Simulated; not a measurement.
Consider the substitution at a C–C bond: `CC(F)=C(F)F` + `[OH][Zr]([OH])([OH])[SH]` → `C[O][Zr]([OH])([OH])[SH]` + `FC=C(F)F`.

Gas-phase electronic energies from the program, PBE0-D4/def2-TZVP geometries. CCSD(T)/CBS is the MP2 limit (def2-TZVPP, def2-QZVPP) plus CCSD(T) − MP2 in def2-TZVPP, frozen cores. Functionals use def2-TZVPP. def2 core potentials past Kr. For Zr outer-core shells are correlated without core-valence functions, which leaves a few kJ/mol of doubt a bond. One conformer a species, not always the lowest.

```csv
level,ΔE (kJ/mol),difference from CCSD(T)/CBS
PBE-D4,67.0,-3.5
BLYP-D4,60.5,-10.0
B97M-V,69.7,-0.8
r2SCANh-D4,71.3,0.8
r2SCAN0-D4,72.3,1.8
BHLYP-D4,64.7,-5.8
B2PLYP,64.8,-5.7
r2SCANh,71.6,1.1
CAM-B3LYP,66.1,-4.4
CCSD/def2-SVP,58.6,-11.9
CCSD(T)/def2-SVP,58.2,-12.3
HF/def2-TZVPP,59.6,-10.9
MP2/def2-TZVPP,70.4,-0.1
CCSD(T)/def2-TZVPP,65.8,-4.7
HF/def2-QZVPP,59.1,-11.4
MP2/def2-QZVPP,73.0,2.5
CCSD(T)/CBS,70.5,0
```

Largest T1 diagnostic among the species: 0.017.

Leaving LDA and LC-ωPBE aside and taking each functional with its dispersion term where it has one, the values spread over 11.8 kJ/mol, from BLYP-D4 to r2SCAN0-D4. LDA lies +8.3 kJ/mol from PBE without D4. At CCSD(T), def2-SVP lies −12.3 kJ/mol from the extrapolated value and def2-TZVPP −4.7 kJ/mol. In def2-TZVPP, CCSD(T) changes the Hartree–Fock value by +6.2 kJ/mol (the triples alone add −0.2 kJ/mol) and MP2 changes it by +10.9 kJ/mol.

CCSD(T)/CBS has its own doubt, a few kJ/mol and more with outer-core shells, so smaller differences from it don't rank the levels.

Wall times of runs on species here (6 to 12 atoms): BLYP-D4/def2-TZVPP single point (4 runs), 1 to 8 s each on 2 to 4 threads; PBE0-D4/def2-TZVP vibrational analysis (4 runs), 42 s to 3.4 min each on 2 to 4 threads, plus one NVIDIA H100 GPU for one of the runs. The processor was Arm Neoverse V1 (where recorded). Some hosts and some GPUs were shared, so the times are rough. The program was a development build.
